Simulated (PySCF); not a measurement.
Isomers of C9H18Ge, from PBE0-D3(BJ)/def2-SVP geometry optimisation, gas phase (PySCF). One conformer each, no zero-point energy, no frequencies.

**Question.** Which isomer lies lowest at this level?
A. `[CH3:1]/[CH:2]=[C:3](/[CH3:4])[C@@H:5]1[GeH2:6][CH2:7][CH2:8][C@@H:9]1[CH3:10]` with C2–C3–C5–Ge6 -153°, C3–C5–Ge6–C7 -148°, C5–Ge6–C7–C8 -9°, Ge6–C7–C8–C9 35°, C7–C8–C9–C10 71°: A = 1334, B = 698.5, C = 601.4 MHz, dipole 0.79 D
B. `[CH2:1]=[C:2]([CH3:3])[C@H:4]1[CH2:5][CH2:6][Ge@@H:7]([CH3:8])[CH2:9][CH2:10]1` with C1–C2–C4–C5 -30°, C2–C4–C5–C6 -167°, C4–C5–C6–Ge7 -58°, C5–C6–Ge7–C8 -74°, C6–Ge7–C9–C10 -43°: A = 2047, B = 511.1, C = 483.0 MHz, dipole 0.30 D
C. `[CH2:1]=[CH:2][CH2:3][C:4]([CH3:5])([CH3:6])[GeH:7]1[CH2:8][CH2:9][CH2:10]1` with C1–C2–C3–C4 112°, C2–C3–C4–C5 -62°, C3–C4–Ge7–C8 65°, C4–Ge7–C8–C9 97°, Ge7–C8–C9–C10 19°, C8–C9–C10–Ge7 -19°, C4–Ge7–C10–C9 -97°: A = 1731, B = 657.4, C = 600.2 MHz, dipole 0.50 D
D. `[CH3:1][C@@H:2]1[CH2:3][CH2:4][CH2:5][C@H:6]1[GeH:7]1[CH2:8][CH2:9][CH2:10]1` with C5–C6–Ge7–C8 -71°, C1–C2–C3–C4 -161°, C2–C3–C4–C5 16°, C3–C4–C5–C6 11°, C4–C5–C6–Ge7 -159°: A = 1860, B = 631.3, C = 537.9 MHz, dipole 0.59 D
E. `[CH3:1][C@@H:2]1[CH2:3][C@@H:4]1[C@H:5]1[CH2:6][CH2:7][CH2:8][CH2:9][GeH2:10]1` with C3–C4–C5–C6 81°, C1–C2–C3–C4 -113°, C2–C3–C4–C5 113°, C4–C5–C6–C7 -179°, C5–C6–C7–C8 -68°: A = 1576, B = 664.9, C = 523.9 MHz, dipole 0.65 D

**Answer.** B. That is `C=C(C)[C@H]1C[CH2][Ge@@H]([CH3])[CH2]C1`, 4.8 kcal/mol below the next.

```csv
SMILES,mapped SMILES,E (Eh),relative (kcal/mol),relative (kJ/mol),dipole (D)
C=C(C)[C@H]1C[CH2][Ge@@H]([CH3])[CH2]C1,[CH2:1]=[C:2]([CH3:3])[C@H:4]1[CH2:5][CH2:6][Ge@@H:7]([CH3:8])[CH2:9][CH2:10]1,-2429.61470,0.0,0.0,0.30
C[C@@H]1CCC[C@H]1[GeH]1[CH2]C[CH2]1,[CH3:1][C@@H:2]1[CH2:3][CH2:4][CH2:5][C@H:6]1[GeH:7]1[CH2:8][CH2:9][CH2:10]1,-2429.60703,4.8,20.1,0.59
C[C@@H]1C[C@@H]1[C@H]1CCC[CH2][GeH2]1,[CH3:1][C@@H:2]1[CH2:3][C@@H:4]1[C@H:5]1[CH2:6][CH2:7][CH2:8][CH2:9][GeH2:10]1,-2429.60382,6.8,28.6,0.65
C/C=C(/C)[C@@H]1[GeH2][CH2]C[C@@H]1C,[CH3:1]/[CH:2]=[C:3](/[CH3:4])[C@@H:5]1[GeH2:6][CH2:7][CH2:8][C@@H:9]1[CH3:10],-2429.60351,7.0,29.4,0.79
C=CC[C](C)(C)[GeH]1[CH2]C[CH2]1,[CH2:1]=[CH:2][CH2:3][C:4]([CH3:5])([CH3:6])[GeH:7]1[CH2:8][CH2:9][CH2:10]1,-2429.57143,27.2,113.6,0.50
```

As drawn, the highest has a four-membered ring, which the lowest lacks.

Time and hardware: 5 timed runs behind this (PBE0-D3(BJ)/def2-SVP geometry optimisation; inputs of 28 atoms) took 9.8 to 48 min of wall time each (median 20 min), on one thread of various AMD EPYC and Intel Xeon processors. The hosts were shared with other jobs, which can slow a run.
